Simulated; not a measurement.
The numbers below are computed, except where a source is named.
Ni+, 27 electrons, occupied as [Ar] 3d9.

Level of theory: Dirac Kohn-Sham, B86b exchange with PBE correlation, spin-unpolarised, spherical densities, finite nucleus; open shells fill j = l - 1/2 first; Fermi nuclear charge, rms radius 3.7757 fm (a radial shooting solver on a logarithmic mesh with Libxc functionals).

Energy parts (hartree):
| part | energy |
|---|---|
| total | -1520.67285 |
| kinetic | 1545.23248 |
| electron-nucleus | -3649.60645 |
| Hartree | 647.39222 |
| exchange-correlation | -63.69110 |

Orbitals (lengths in bohr, moments of r in powers of bohr; <r^-3> diverges for s and p1/2; r(max) is where P^2 peaks):
\begin{tabular}{lrrrrrrr}
orbital & occ. & eigenvalue (hartree) & <1/r> & <r^-3> & r(max) & <r^2> & small-component weight \\ \hline
1s1/2 & 2 & -301.9066 & 28.10 & - & 0.03539 & 0.003934 & 1.02e-02 \\
2s1/2 & 2 & -36.17026 & 6.099 & - & 0.2046 & 0.07071 & 1.91e-03 \\
2p1/2 & 2 & -31.56373 & 6.051 & - & 0.1630 & 0.05581 & 1.89e-03 \\
2p3/2 & 4 & -30.92066 & 5.925 & 607.3 & 0.1656 & 0.05738 & 1.86e-03 \\
3s1/2 & 2 & -4.20205 & 1.914 & - & 0.6405 & 0.6398 & 4.16e-04 \\
3p1/2 & 2 & -2.80388 & 1.779 & - & 0.6436 & 0.7170 & 3.70e-04 \\
3p3/2 & 4 & -2.72401 & 1.749 & 75.94 & 0.6514 & 0.7366 & 3.62e-04 \\
3d3/2 & 4 & -0.48201 & 1.313 & 6.561 & 0.6373 & 1.567 & 2.25e-04 \\
3d5/2 & 5 & -0.47388 & 1.303 & 6.399 & 0.6404 & 1.597 & 2.22e-04 \\
\end{tabular}

The highest occupied level is 3d5/2 at -12.895 eV. The density falls to 0.001 e/bohr^3 at r = 3.38 bohr. The electron density at the nucleus is 1.961e+04 e/bohr^3.

Timing: the calculation behind this took 0.12 s on one thread (processor not recorded).
